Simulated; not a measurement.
Values are calculated unless marked as measured or tabulated.
Spin polarisation of the 6p5 shell in Ra3+. Start: [Hg] 6p(up 2.5, down 2.5); electrons of 6p are moved from spin down to spin up, other shells keep equal spins. Level of theory: scalar-relativistic Kohn-Sham, LDA (Slater exchange, Perdew-Wang correlation), spin-polarised, spherical densities, point nucleus (a radial shooting solver on a logarithmic mesh with Libxc functionals).

| moment (Bohr magnetons) | E - E(0) (eV) | e(6p up) (eV) | e(6p down) (eV) | 6s down minus up (eV) | 5d down minus up (eV) | 5p down minus up (eV) |
|---|---|---|---|---|---|---|
| 0 | 0.000 | -39.286 | -39.286 | 0.000 | 0.000 | 0.000 |
| 0.25 | -0.010 | -39.364 | -39.206 | 0.147 | 0.044 | 0.026 |
| 0.5 | -0.040 | -39.441 | -39.124 | 0.293 | 0.087 | 0.052 |
| 0.75 | -0.089 | -39.515 | -39.039 | 0.440 | 0.131 | 0.077 |
| 1 | -0.158 | -39.588 | -38.953 | 0.588 | 0.175 | 0.103 |

At moment 1 the spin-polarisation energy is -0.158 eV and the 6p exchange splitting 0.635 eV, that is 0.635 eV per Bohr magneton; E = -I m^2/4 would give I = 0.634 eV.

Timing: 5 timed runs behind this took 0.35 s of wall time each, on one thread (processor not recorded).
